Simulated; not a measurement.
BBrClH3Si (`B[SiH](Cl)Br`). The species carries charge 0 and has multiplicity 1.

```xyz
7

B    -0.1329   -1.1481    0.0531
Si    0.4372    0.7105    0.1753
Cl   -0.1737    1.9520    1.6727
Br   -1.1470    0.5551   -1.4725
H     0.4372   -1.8745   -0.7008
H    -1.0628   -1.5066    0.7054
H     1.6419    1.3116   -0.4333
```

**Question.** What are the harmonic wavenumbers in cm⁻¹ at PBE0-D4/def2-TZVP (finite differences of forces, unscaled)? (Best estimate.)

**Answer.** The calculation gave: 96, 133, 184, 360, 515, 571, 595, 673, 720, 824, 888, 1120, 2263, 2607, 2716.

**Question.** Is this a minimum?

**Answer.** Yes, all 15 modes are real.

**Question.** Give the ideal-gas thermochemistry at 298.15 K and 1 bar (rigid rotor, harmonic oscillator; point group C1, symmetry number 1).

**Answer.** Zero-point energy 85.3 kJ/mol; H(298) − E = 103.9 kJ/mol; entropy 341.0 J/(mol·K), of which translation 171.9, rotation 117.0, vibration 52.1; G(298) − E = 2.2 kJ/mol. Modes under 100 cm⁻¹ are hindered rotations or soft bends, so the harmonic entropy is rough.

Wall times of runs on this molecule (7 atoms): PBE0-D4/def2-TZVP relaxation, 40 s; PBE0-D4/def2-TZVP vibrational analysis, 2.4 min. They ran on 2 threads of Arm Neoverse V2. The hosts were shared with other jobs. The program was a development build.
